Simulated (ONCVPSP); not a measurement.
## Pseudopotential generation for Cs (Z = 55): ONCV, LDA (Perdew-Wang 92), fully relativistic.

Cs (Z = 55), optimised norm-conserving Vanderbilt (ONCV), made with ONCVPSP 4.0.1 (LDA (Perdew-Wang 92), fully relativistic). Core [Kr] 4d10, reference 5s2 5p6 6s1. Waves: 5s+6s: rc 2.55 bohr, ncon 4, nbas 7, qcut 3.7 1/bohr, 3 projectors, debl 3.5 Ha; 5p: rc 3.05 bohr, ncon 3, nbas 6, qcut 3.7 1/bohr, 1 projector; d scattering state at 0.11 Ha: rc 2.55 bohr, ncon 4, nbas 9, qcut 4.1 1/bohr, local. Local part: the d channel. Core correction: polynomial model core, fcfact 0.7.

Open shells are filled in proportion to 2j + 1.

In the d channel the program set the typed energies aside and used 0.050 Ha (j = l + 1/2; the other j can differ).

Q: Estimate the cutoffs (Ha) at which the residual kinetic energy of the hardest occupied pseudo-wave falls to 1 and 0.1 mHa per electron.

A: 5.9 Ha and 13 Ha. The cutoffs count occupied waves only; projector 3 of the s channel, the hardest unoccupied one, needs 26 Ha at the loose tolerance.

Q: What does a ghost test show?

A: No bound ghost flagged; GHOST(+) flagged for s at 189.2 eV.

Q: Which valence shell sets the plane-wave cutoff?

A: 5s: 6 Ha for 1 mHa per electron, against 5 Ha for 6s.

Q: Tests: 5s2 5p6 6s0; 5s2 5p6 6s0.5; 5s2 5p6 6s0 6p1; 5s2 5p5 6s1. Which has the largest error in its energy relative to the reference configuration, and how large is it?

A: 5s2 5p6 6s0 6p1, with +24 meV (all-electron minus pseudo) on +1.47 eV.

Cost: the ONCVPSP run behind this took 5 s of wall time on one thread (processor not recorded).
